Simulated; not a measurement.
## Nudged elastic band run: C2H11GaSi

Input:

```yaml
crystal:
  periodic: [false, false, false]
  atoms:
    - { symbol: Ga, position_ang: [-0.183165, 0.403921, -0.081457] }
    - { symbol: H, position_ang: [-0.289645, 1.3879, 1.162788] }
    - { symbol: C, position_ang: [1.590299, 0.083243, -0.947881] }
    - { symbol: H, position_ang: [1.638086, -0.972739, -1.296138] }
    - { symbol: H, position_ang: [1.553327, 0.681817, -1.887959] }
    - { symbol: C, position_ang: [2.825581, 0.455042, -0.119823] }
    - { symbol: H, position_ang: [3.772474, 0.313789, -0.685167] }
    - { symbol: H, position_ang: [2.797363, 1.514732, 0.209482] }
    - { symbol: H, position_ang: [2.90705, -0.159575, 0.801802] }
    - { symbol: H, position_ang: [-1.512442, -0.120391, -0.774422] }
    - { symbol: Si, position_ang: [0.261459, -2.621067, 1.243702] }
    - { symbol: H, position_ang: [-0.184942, -3.149068, -0.085429] }
    - { symbol: H, position_ang: [1.75179, -2.707099, 1.385541] }
    - { symbol: H, position_ang: [-0.427651, -3.340863, 2.36582] }
    - { symbol: H, position_ang: [-0.133482, -1.155542, 1.36354] }
basis:
  gaussian: { orbitals: def2-SVP }
hamiltonian:
  xc: pbe
neb:
  order_check: false
  images: 5
  f_tol: 0.03
  max_iterations: 60
  final_atoms:
    - { symbol: Ga, position_ang: [0.03290602, -0.72961548, -0.31979514] }
    - { symbol: H, position_ang: [-0.5592786, 0.94259431, 1.22114254] }
    - { symbol: C, position_ang: [1.60969101, 0.25289652, -1.0575294] }
    - { symbol: H, position_ang: [1.81297346, -0.23830021, -2.03687454] }
    - { symbol: H, position_ang: [1.28539822, 1.28376008, -1.31419855] }
    - { symbol: C, position_ang: [2.8739141, 0.26316231, -0.19143712] }
    - { symbol: H, position_ang: [3.72397377, 0.77321461, -0.69426028] }
    - { symbol: H, position_ang: [2.71125167, 0.78974353, 0.77273452] }
    - { symbol: H, position_ang: [3.21264292, -0.76310892, 0.06074646] }
    - { symbol: H, position_ang: [-1.42705895, -0.36538156, -0.84221809] }
    - { symbol: Si, position_ang: [0.25614139, -2.68370957, 1.1174779] }
    - { symbol: H, position_ang: [-0.00991071, -3.92788463, 0.30259577] }
    - { symbol: H, position_ang: [1.62954672, -2.84374334, 1.72312998] }
    - { symbol: H, position_ang: [-0.73547138, -2.68926331, 2.25639829] }
    - { symbol: H, position_ang: [-0.05061762, 0.54973567, 1.65648666] }
  initial_path:
    images:
      - { positions_ang: [[-0.183165, 0.403921, -0.081457], [-0.289645, 1.3879, 1.162788], [1.590299, 0.083243, -0.947881], [1.638086, -0.972739, -1.296138], [1.553327, 0.681817, -1.887959], [2.825581, 0.455042, -0.119823], [3.772474, 0.313789, -0.685167], [2.797363, 1.514732, 0.209482], [2.90705, -0.159575, 0.801802], [-1.512442, -0.120391, -0.774422], [0.261459, -2.621067, 1.243702], [-0.184942, -3.149068, -0.085429], [1.75179, -2.707099, 1.385541], [-0.427651, -3.340863, 2.36582], [-0.133482, -1.155542, 1.36354]] }
      - { positions_ang: [[-0.12211201, 0.26653577, -0.06325501], [-0.20390919, 0.93120023, 1.4060915], [1.6372493, 0.05129765, -0.96117923], [1.78167907, -1.00157516, -1.24346325], [1.57175512, 0.61500393, -1.91669775], [2.80617679, 0.55029169, -0.13648084], [3.74607021, 0.25363711, -0.48837869], [2.86444683, 1.57889231, -0.08181575], [2.72735792, 0.20457621, 0.81713172], [-1.4570063, -0.08894999, -0.79446024], [0.21046611, -2.57722604, 1.10851173], [-0.34395373, -3.21631501, -0.07499048], [1.66729888, -2.78346721, 1.21181747], [-0.4352287, -3.08090788, 2.3055387], [-0.0841883, -1.08889361, 1.56602912]] }
      - { positions_ang: [[-0.06105902, 0.12915054, -0.04505301], [-0.11817338, 0.47450045, 1.649395], [1.6841996, 0.01935229, -0.97447746], [1.92527214, -1.03041132, -1.19078849], [1.59018324, 0.54819086, -1.94543651], [2.78677258, 0.64554139, -0.15313868], [3.71966642, 0.19348523, -0.29159038], [2.93153067, 1.64305262, -0.3731135], [2.54766584, 0.56872741, 0.83246144], [-1.4015706, -0.05750897, -0.81449849], [0.15947322, -2.53338509, 0.97332146], [-0.50296547, -3.28356201, -0.06455197], [1.58280776, -2.85983541, 1.03809394], [-0.4428064, -2.82095275, 2.2452574], [-0.03489459, -1.02224522, 1.76851825]] }
      - { positions_ang: [[-6.04e-06, -0.00823469, -0.02685102], [-0.03243757, 0.01780068, 1.8926985], [1.7311499, -0.01259306, -0.98777569], [2.06886521, -1.05924748, -1.13811374], [1.60861136, 0.48137779, -1.97417526], [2.76736837, 0.74079108, -0.16979652], [3.69326263, 0.13333334, -0.09480207], [2.9986145, 1.70721293, -0.66441126], [2.36797376, 0.93287862, 0.84779117], [-1.3461349, -0.02606796, -0.83453673], [0.10848033, -2.48954413, 0.83813119], [-0.6619772, -3.35080902, -0.05411345], [1.49831664, -2.93620362, 0.8643704], [-0.4503841, -2.56099763, 2.1849761], [0.01439911, -0.95559683, 1.97100737]] }
      - { positions_ang: [[0.01096465, -0.24869495, -0.12449906], [-0.20805125, 0.32606522, 1.66884652], [1.6906636, 0.07590346, -1.01102693], [1.98356796, -0.78559839, -1.43770067], [1.50087364, 0.74883855, -1.75418302], [2.80288361, 0.58158149, -0.17701005], [3.70349968, 0.3466271, -0.29462147], [2.90282689, 1.4013898, -0.18536266], [2.64953015, 0.36754944, 0.58544293], [-1.37310958, -0.13917249, -0.83709718], [0.15770068, -2.55426595, 0.93124676], [-0.44462171, -3.54316756, 0.06478963], [1.54206, -2.90538353, 1.15062359], [-0.5454132, -2.60375286, 2.20878349], [-0.00727313, -0.45381933, 1.86616713]] }
      - { positions_ang: [[0.02193533, -0.48915521, -0.2221471], [-0.38366493, 0.63432976, 1.44499453], [1.65017731, 0.16439999, -1.03427816], [1.89827071, -0.5119493, -1.73728761], [1.39313593, 1.01629931, -1.53419079], [2.83839886, 0.4223719, -0.18422359], [3.71373672, 0.55992086, -0.49444087], [2.80703928, 1.09556666, 0.29368593], [2.93108654, -0.19777974, 0.3230947], [-1.40008427, -0.25227703, -0.83965764], [0.20692103, -2.61898776, 1.02436233], [-0.22726621, -3.7355261, 0.1836927], [1.58580336, -2.87456343, 1.43687678], [-0.64044229, -2.64650808, 2.23259089], [-0.02894538, 0.04795817, 1.7613269]] }
      - { positions_ang: [[0.03290602, -0.72961548, -0.31979514], [-0.5592786, 0.94259431, 1.22114254], [1.60969101, 0.25289652, -1.0575294], [1.81297346, -0.23830021, -2.03687454], [1.28539822, 1.28376008, -1.31419855], [2.8739141, 0.26316231, -0.19143712], [3.72397377, 0.77321461, -0.69426028], [2.71125167, 0.78974353, 0.77273452], [3.21264292, -0.76310892, 0.06074646], [-1.42705895, -0.36538156, -0.84221809], [0.25614139, -2.68370957, 1.1174779], [-0.00991071, -3.92788463, 0.30259577], [1.62954672, -2.84374334, 1.72312998], [-0.73547138, -2.68926331, 2.25639829], [-0.05061762, 0.54973567, 1.65648666]] }
```

Command:

```bash
$ dft run input.yaml --threads 4 --pin off --max-ram 5120MiB --backend cpu --events-out ev --progress --plain --runs-dir out
```

Output, in part (warnings, iteration lines, the closing report on the highest movable image, with atoms numbered from 0):

```
NEB end point (image 0): max|allowed force component| = 9.918e-3 eV/Å (the criterion of neb.relax_end_points is 1.000e-2)
NEB end point (image 6): max|allowed force component| = 1.531e-2 eV/Å (the criterion of neb.relax_end_points is 1.000e-2)
NEB iter   1: max|band force component| = 2.197e1 eV/Å  barrier→ = 7.5387 eV  barrier← = 7.5056 eV  Δτ_max = 0.2000 Å  (201 SCF iters)
NEB iter   2: max|band force component| = 3.771e0 eV/Å  barrier→ = 1.5178 eV  barrier← = 1.4848 eV  Δτ_max = 0.2000 Å  (159 SCF iters)
NEB iter   3: max|band force component| = 1.952e0 eV/Å  barrier→ = 0.8662 eV  barrier← = 0.8331 eV  Δτ_max = 0.2000 Å  (147 SCF iters)
NEB iter   4: max|band force component| = 9.113e-1 eV/Å  barrier→ = 0.5257 eV  barrier← = 0.4927 eV  Δτ_max = 0.1995 Å  (138 SCF iters)
NEB iter   5: max|band force component| = 8.512e-1 eV/Å  barrier→ = 0.5008 eV  barrier← = 0.4677 eV  CI = image 2  Δτ_max = 0.2000 Å  (140 SCF iters)
NEB iter   6: max|band force component| = 8.041e-1 eV/Å  barrier→ = 0.8895 eV  barrier← = 0.8564 eV  CI = image 2  Δτ_max = 0.1540 Å  (143 SCF iters)
NEB iter   7: max|band force component| = 7.017e-1 eV/Å  barrier→ = 1.1179 eV  barrier← = 1.0848 eV  CI = image 2  Δτ_max = 0.1994 Å  (145 SCF iters)
NEB iter   8: max|band force component| = 4.014e-1 eV/Å  barrier→ = 1.1386 eV  barrier← = 1.1056 eV  CI = image 2  Δτ_max = 0.1979 Å  (142 SCF iters)
NEB iter   9: max|band force component| = 2.267e-1 eV/Å  barrier→ = 1.0986 eV  barrier← = 1.0655 eV  CI = image 2  Δτ_max = 0.1973 Å  (140 SCF iters)
NEB iter  10: max|band force component| = 2.363e-1 eV/Å  barrier→ = 1.0846 eV  barrier← = 1.0515 eV  CI = image 2  Δτ_max = 0.1004 Å  (139 SCF iters)
NEB iter  11: max|band force component| = 2.216e-1 eV/Å  barrier→ = 1.0674 eV  barrier← = 1.0344 eV  CI = image 2  Δτ_max = 0.0999 Å  (142 SCF iters)
NEB iter  12: max|band force component| = 1.347e-1 eV/Å  barrier→ = 1.0558 eV  barrier← = 1.0227 eV  CI = image 2  Δτ_max = 0.0996 Å  (140 SCF iters)
NEB iter  13: max|band force component| = 1.815e-1 eV/Å  barrier→ = 1.0417 eV  barrier← = 1.0086 eV  CI = image 2  Δτ_max = 0.0502 Å  (139 SCF iters)
NEB iter  14: max|band force component| = 1.618e-1 eV/Å  barrier→ = 1.0331 eV  barrier← = 1.0000 eV  CI = image 2  Δτ_max = 0.0501 Å  (145 SCF iters)
NEB iter  15: max|band force component| = 1.780e-1 eV/Å  barrier→ = 1.0239 eV  barrier← = 0.9909 eV  CI = image 2  Δτ_max = 0.0501 Å  (144 SCF iters)
NEB iter  16: max|band force component| = 1.911e-1 eV/Å  barrier→ = 1.0143 eV  barrier← = 0.9813 eV  CI = image 2  Δτ_max = 0.1002 Å  (144 SCF iters)
NEB iter  17: max|band force component| = 2.226e-1 eV/Å  barrier→ = 0.9946 eV  barrier← = 0.9615 eV  CI = image 2  Δτ_max = 0.2000 Å  (138 SCF iters)
NEB iter  18: max|band force component| = 3.071e-1 eV/Å  barrier→ = 0.9652 eV  barrier← = 0.9321 eV  CI = image 2  Δτ_max = 0.1989 Å  (137 SCF iters)
NEB iter  19: max|band force component| = 3.710e-1 eV/Å  barrier→ = 0.9589 eV  barrier← = 0.9258 eV  CI = image 2  Δτ_max = 0.0661 Å  (141 SCF iters)
NEB iter  20: max|band force component| = 2.086e-1 eV/Å  barrier→ = 0.9531 eV  barrier← = 0.9200 eV  CI = image 2  Δτ_max = 0.0952 Å  (145 SCF iters)
NEB iter  21: max|band force component| = 7.626e-2 eV/Å  barrier→ = 0.9545 eV  barrier← = 0.9214 eV  CI = image 2  Δτ_max = 0.0853 Å  (143 SCF iters)
NEB iter  22: max|band force component| = 4.256e-2 eV/Å  barrier→ = 0.9512 eV  barrier← = 0.9182 eV  CI = image 2  Δτ_max = 0.0762 Å  (147 SCF iters)
NEB iter  23: max|band force component| = 3.095e-2 eV/Å  barrier→ = 0.9510 eV  barrier← = 0.9179 eV  CI = image 2  Δτ_max = 0.0803 Å  (149 SCF iters)
NEB iter  24: max|band force component| = 4.391e-2 eV/Å  barrier→ = 0.9507 eV  barrier← = 0.9176 eV  CI = image 2  Δτ_max = 0.0402 Å  (144 SCF iters)
NEB iter  25: max|band force component| = 3.899e-2 eV/Å  barrier→ = 0.9504 eV  barrier← = 0.9173 eV  CI = image 2  Δτ_max = 0.0402 Å  (147 SCF iters)
NEB iter  26: max|band force component| = 3.102e-2 eV/Å  barrier→ = 0.9501 eV  barrier← = 0.9171 eV  CI = image 2  Δτ_max = 0.0402 Å  (143 SCF iters)
NEB iter  27: max|band force component| = 4.909e-2 eV/Å  barrier→ = 0.9499 eV  barrier← = 0.9168 eV  CI = image 2  Δτ_max = 0.0201 Å  (144 SCF iters)
NEB iter  28: max|band force component| = 4.643e-2 eV/Å  barrier→ = 0.9494 eV  barrier← = 0.9164 eV  CI = image 2  Δτ_max = 0.0201 Å  (149 SCF iters)
NEB iter  29: max|band force component| = 3.592e-2 eV/Å  barrier→ = 0.9492 eV  barrier← = 0.9161 eV  CI = image 2  Δτ_max = 0.0201 Å  (143 SCF iters)
NEB iter  30: max|band force component| = 2.264e-2 eV/Å  barrier→ = 0.9490 eV  barrier← = 0.9159 eV  CI = image 2  Δτ_max = 0.0281 Å  (142 SCF iters)
NEB iter  31: max|band force component| = 1.230e-2 eV/Å  barrier→ = 0.9487 eV  barrier← = 0.9157 eV  CI = image 2  Δτ_max = 0.0000 Å  (180 SCF iters)
Total energy: -62480.49722314 eV, -2296.1159221482 hartree
Atom 0 at    -0.150975    -0.178680    -0.130610 Å, force     0.002347     0.002149     0.000866 eV/Å
Atom 1 at    -0.082461     0.471991     1.473428 Å, force    -0.000558     0.001833    -0.001190 eV/Å
Atom 2 at     1.552590     0.282131    -1.045982 Å, force    -0.007637    -0.000657    -0.004138 eV/Å
Atom 3 at     1.746886    -0.506254    -1.803337 Å, force     0.000069     0.000203     0.000018 eV/Å
Atom 4 at     1.348226     1.212846    -1.617651 Å, force     0.000179     0.001279     0.000955 eV/Å
Atom 5 at     2.754720     0.464543    -0.115300 Å, force     0.005896     0.000264     0.003760 eV/Å
Atom 6 at     2.981721    -0.458519     0.457478 Å, force    -0.000553    -0.000425    -0.001166 eV/Å
Atom 7 at     3.673090     0.726984    -0.682940 Å, force    -0.001436    -0.000594    -0.000509 eV/Å
Atom 8 at     2.585017     1.272948     0.625231 Å, force     0.000439    -0.001127    -0.000446 eV/Å
Atom 9 at    -1.676891    -0.324379    -0.438966 Å, force    -0.000400    -0.001344     0.000077 eV/Å
Atom 10 at     0.316591    -2.519717     1.036411 Å, force    -0.000736     0.001691     0.002722 eV/Å
Atom 11 at     0.179939    -3.358441    -0.212298 Å, force     0.002547     0.001010    -0.000603 eV/Å
Atom 12 at     1.708472    -2.739665     1.571861 Å, force    -0.000436    -0.000330     0.002410 eV/Å
Atom 13 at    -0.671492    -3.052154     2.041920 Å, force    -0.001126    -0.000006    -0.002033 eV/Å
Atom 14 at     0.100670    -0.679534     1.495155 Å, force     0.001406    -0.003946    -0.000723 eV/Å
Dipole moment:     0.154536     0.126354    -0.110072 e Å
```

The forces met the threshold. The band force fell under the threshold earlier too, but the program's further tests of the path sent the band on. The profile has 2 maxima (images 2, 5) with wells between them (image 3): this band takes more than one step, which may be the mechanism or a detour left from its start path. A vibrational analysis at the climbing image gives one clearly imaginary mode, 1039i cm⁻¹: a first-order saddle point. The orbitals stay closed-shell, which can raise the energy where a bond breaks towards radicals; this wasn't checked here.

Final band (atoms are numbered from 1 in the order of the input):

```csv
image,path coordinate (Å),energy (kcal/mol),Ga1–H2 (Å),Si11–H15 (Å),Ga1–Si11 (Å)
0,0.00,0.0,1.59,1.52,3.33
1,2.39,2.8,1.59,1.52,3.41
2,4.78,21.9,1.73,1.91,2.66
3,6.32,0.9,2.33,3.15,2.44
4,7.85,1.8,2.39,3.25,2.43
5,9.39,2.5,2.35,3.22,2.44
6,10.93,0.8,2.35,3.29,2.44
```

Time of the run: 2.7 min on 4 threads of AMD EPYC 9B14 (Zen 4), with other jobs on the host, peak memory 0.22 GiB.
